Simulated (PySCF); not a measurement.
Here is a job for PySCF.
```python
from pyscf import gto, scf, ci

mol = gto.Mole()
mol.atom = '''
    C     0.531290   -1.140620    0.275568
    C    -0.725864   -1.298261    0.379443
    C    -1.343093   -0.041482   -0.324324
    C    -0.513994    1.220361   -0.059620
    C     0.961513    1.013355   -0.156204
    C     1.511957   -0.211013    0.034081
    H    -1.367810   -2.068458    0.758347
    H    -1.429983   -0.246215   -1.394933
    H    -2.345745    0.051751    0.096016
    H    -0.824442    1.996258   -0.762503
    H    -0.714257    1.603409    0.950861
    H     1.596780    1.845881   -0.426052
    H     2.554602   -0.436661   -0.115393
'''
mol.basis = '3-21g'
mol.charge = 1
mol.spin = 0
mol.verbose = 4
mol.build()

mf = scf.RHF(mol)
mf.kernel()

myci = ci.CISD(mf)
myci.kernel()
print('E(CISD) = %.10f' % myci.e_tot)
```

Question: Estimate the SCF-reference Mulliken (on the basis functions themselves) charges in atom order that CISD/3-21G (PySCF) returns for this input.

Answer: C1 0.33, C2 -0.28, C3 -0.46, C4 -0.51, C5 -0.10, C6 -0.35, H7 0.39, H8 0.32, H9 0.33, H10 0.31, H11 0.31, H12 0.34, H13 0.37

Question: Estimate the total energy that CISD/3-21G returns for this input.

Answer: -460.188520 Ry

Question: Estimate the nuclear repulsion energy that CISD/3-21G returns for this input.

Answer: 212.3421 Eh
